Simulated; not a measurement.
## Cost against result

Saddle point of CH7AlO3, singlet (CH₅AlO₃ ([CH3][O][Al]([OH])[OH]) + H₂ → AlH₃O₂ ([OH][AlH][OH]) + CH₄O ([CH3][OH]) (still joined by a long Al–O bond); bonds formed: Al1–H7, O2–H6; bonds broken: H6–H7; bonds weakened to dative contacts: Al1–O2), PBE0-D4/def2-TZVP structure:

```
12
angstrom
Al -0.3584 0.8407 0.4582
O 0.3965 -0.8152 0.4637
C 0.6439 -1.6586 -0.6502
O -1.4164 1.2167 1.7248
O -0.5671 1.3038 -1.1643
H 1.2107 0.0537 0.7877
H 1.2962 1.0798 1.0259
H 0.8802 -1.0776 -1.5459
H 1.4716 -2.3301 -0.4148
H -0.2478 -2.2574 -0.8465
H -2.3057 1.5448 1.6179
H -1.0036 2.0998 -1.4565
```

Barriers are electronic and count from the start structure reached by relaxing down the imaginary mode.

Basis: as named in each row; cores frozen in the correlated methods. B3LYP uses VWN-RPA correlation. Extrapolation: Hartree–Fock as exp(−7.88 √X), correlation as X^−2.97.

Times are rough, for one single point on 8 threads of a shared host (Arm Neoverse V2).

The estimate by CCSD(T) at an estimated basis limit (MP2 extrapolated from triple and quadruple zeta, plus CCSD(T) − MP2 in triple zeta) is 97.0 kJ/mol.

| method | basis | time (s) | barrier (kJ/mol) | method less estimate |
| --- | --- | --- | --- | --- |
| HF | STO-3G | under 1 | 139.8 | 42.8 |
| PBE-D4 | STO-3G | under 1 | 43.8 | -53.1 |
| SPW92 | def2-SVP | under 1 | 25.4 | -71.5 |
| B3LYP-D4 | 6-31G | under 1 | 85.0 | -12.0 |
| PBE-D4 | def2-SVP | under 1 | 52.9 | -44.1 |
| PBE0-D4 | def2-SVP | under 1 | 63.8 | -33.1 |
| SPW92 | def2-TZVPP | under 1 | 45.5 | -51.5 |
| PBE-D4 | def2-TZVPP | 1 | 72.7 | -24.3 |
| BLYP-D4 | def2-TZVPP | 1 | 87.7 | -9.3 |
| B3LYP-D4 | def2-TZVPP | 2 | 92.7 | -4.3 |
| r2SCAN-D4 | def2-TZVPP | 2 | 79.5 | -17.4 |
| BHLYP-D4 | def2-TZVPP | 2 | 103.3 | 6.3 |
| wB97M-V | def2-SVP | 2 | 71.2 | -25.8 |
| PBE0-D4 | def2-TZVPP | 3 | 81.5 | -15.5 |
| CAM-B3LYP-D4 | def2-TZVPP | 3 | 91.5 | -5.4 |
| CCSD(T) | def2-SVP | 3 | 82.3 | -14.7 |
| r2SCAN0-D4 | def2-TZVPP | 3 | 86.7 | -10.3 |
| PBE-QIDH | def2-TZVPP | 3 | 90.1 | -6.9 |
| B2PLYP | def2-TZVPP | 4 | 95.5 | -1.5 |
| RPA on PBE | def2-TZVPP | 4 | 94.7 | -2.3 |
| wB97X-V | def2-TZVPP | 5 | 93.1 | -3.9 |
| wB97M-V | def2-TZVPP | 6 | 94.2 | -2.7 |
| B97M-V | def2-TZVPP | 7 | 81.7 | -15.2 |
| MP2 | def2-QZVPP | 21 | 96.2 | -0.7 |
| CCSD(T) | def2-TZVPP | 99 | 96.3 | -0.6 |

All methods are single points on the PBE0-D4 structures.

No T1 diagnostic of these runs exceeds 0.013.

Labels in which every atom is bracketed show which atoms are joined, not bond orders.
